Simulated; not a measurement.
Consider the redistribution: `C[O][Ge]([F])([F])[F]` + `C#[C][GaH][Cl]` → `C#[C][Ge]([F])([F])[O]C` + `[F][GaH][Cl]`.

Gas-phase electronic energies from the program, PBE0-D4/def2-TZVP geometries. CCSD(T)/CBS is the MP2 limit (def2-TZVPP, def2-QZVPP) plus CCSD(T) − MP2 in def2-TZVPP, frozen cores. DFT in def2-TZVPP. B3LYP here is the variant with VWN-RPA as its local correlation; programs differ in this. For Ga, Ge outer-core shells are correlated without core-valence functions, which leaves a few kJ/mol of doubt a bond. Scalar relativity is left out up to krypton. Each species was taken in one conformer, which may not be the lowest.

`C[O][Ge]([F])([F])[F]`:

Cartesian coordinates in Å:
```
C 0.850 -0.611 0.972
O -0.461 -0.610 0.413
Ge -0.870 0.485 -0.854
F -0.703 2.117 -0.389
F -2.484 0.219 -1.302
F 0.112 0.284 -2.234
H 0.863 -1.386 1.738
H 1.087 0.350 1.437
H 1.606 -0.847 0.218
```

`C#[C][GaH][Cl]`:

```xyz
6

C    -1.709    0.736   -0.325
C    -0.592    0.319   -0.135
Ga    1.177   -0.312    0.154
Cl    1.331   -2.317    0.883
H    -2.697    1.102   -0.492
H     2.490    0.472   -0.084
```

`C#[C][Ge]([F])([F])[O]C`:

```xyz
11

C    -0.085    1.703    2.852
C    -0.014    1.305    1.720
Ge    0.099    0.697   -0.039
F    -1.054    1.483   -1.040
F     1.607    1.118   -0.744
O    -0.127   -1.020   -0.127
C    -0.077   -1.691   -1.379
H    -0.148    2.057    3.856
H    -0.857   -1.332   -2.057
H    -0.243   -2.750   -1.181
H     0.899   -1.570   -1.859
```

`[F][GaH][Cl]`:

Z-matrix (Å, degrees):
```
Ga
F 1 1.744
Cl 1 2.122 2 113.4
H 1 1.541 2 120.8 3 180.0
```

```csv
level,ΔE (kcal/mol)
B97M-V,-2.8
r2SCAN0-D4,-2.4
BHLYP-D4,-2.8
r2SCAN,-2.7
PBE0,-2.9
B3LYP,-3.5
LC-ωPBE,-3.4
MP2/def2-SVP,-4.2
```

Task: What does CCSD(T)/CBS give? (Estimate.)

Result: the program gave: -2.7 kcal/mol. The listed levels differ from it by -0.1, 0.3, -0.1, 0.0, -0.2, -0.8, -0.7, -1.5 kcal/mol.

Largest T1 diagnostic among the species: 0.013.

Leaving LDA and LC-ωPBE aside and taking each functional with its dispersion term where it has one, the values, not all of them listed here, spread over 1.8 kcal/mol, from BLYP-D4 to r2SCAN0-D4. From BLYP to BHLYP (50 % exact exchange), in def2-TZVPP and without D4, ΔE moves by +1.3 kcal/mol. In def2-TZVPP, CCSD(T) changes the Hartree–Fock value by −1.1 kcal/mol (the triples alone add −0.1 kcal/mol) and MP2 changes it by −1.1 kcal/mol.

CCSD(T)/CBS has its own doubt, a few kJ/mol and more with outer-core shells, so smaller differences from it don't rank the levels.

Wall-clock times of runs on species here (4 to 11 atoms): CCSD(T)/def2-SVP single point (4 runs), 1.4 to 39 s each on 2 to 4 threads, plus one NVIDIA H100 GPU for one of the runs; BHLYP-D4/def2-TZVPP single point (4 runs), 1.2 to 14 s each on 2 to 4 threads, plus one NVIDIA H100 GPU for one of the runs; PBE0-D4/def2-TZVPP single point (4 runs), 1.1 to 24 s each on 2 to 4 threads, plus one NVIDIA H100 GPU for one of the runs; PBE0-D4/def2-TZVP vibrational analysis (3 runs), 32 s to 2.4 min each on 2 to 4 threads, plus one NVIDIA H100 GPU for one of the runs. The processor wasn't recorded. Some GPUs were shared, so the times are rough. The program was a development build.
